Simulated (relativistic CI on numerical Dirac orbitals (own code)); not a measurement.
Method of calculation: Dirac-Coulomb-Breit CI, orbitals from a KLI potential per configuration, a model potential for QED, unscaled Slater integrals (own radial code, finite nucleus).

The strongest absorption lines from the ground level of an ion, among the configurations computed and to levels below about 2500 eV (vacuum wavelength in Å, gf): 5.8617 (1.5), 5.8650 (1.8), 7.4977 (4.4), 7.5322 (1), 7.7011 (1.1), 19.832 (4), 20.824 (1.1), 21.122 (2).

Problem. Which ion is it?
A. Og⁷⁹⁺
B. Og⁸¹⁺
C. Rf⁶⁷⁺
D. Og⁸³⁺

Solution. B. Og⁸¹⁺ has 37 electrons and the ground level 4s²4p⁶4d ²D3/2; the strongest line goes to 4s²4p⁵4d² ²D°3/2. The pattern of lines fixes the number of electrons, and along that sequence the line energies rise steadily with the charge (about as its square where n changes within one kind of shell, about linearly where n is kept but much faster in heavy ions where fine structure, which grows about as Z⁴, sets the gap, and irregularly where shells cross), which fixes Z. Configurations outside the model, such as inner-shell arrays, can give stronger lines. At this charge energies of transitions that change n are usually good to better than 1 %, and those within a shell (Δn = 0) to a few per cent.

LS names give the leading component of a level, which can be under half, so a name can repeat, a term be missing and a line seem to break the LS rules.

The run behind this needed 1.1 s of wall time on one thread of Intel Xeon 6975P-C (Granite Rapids). The host was shared, so the time is rough.
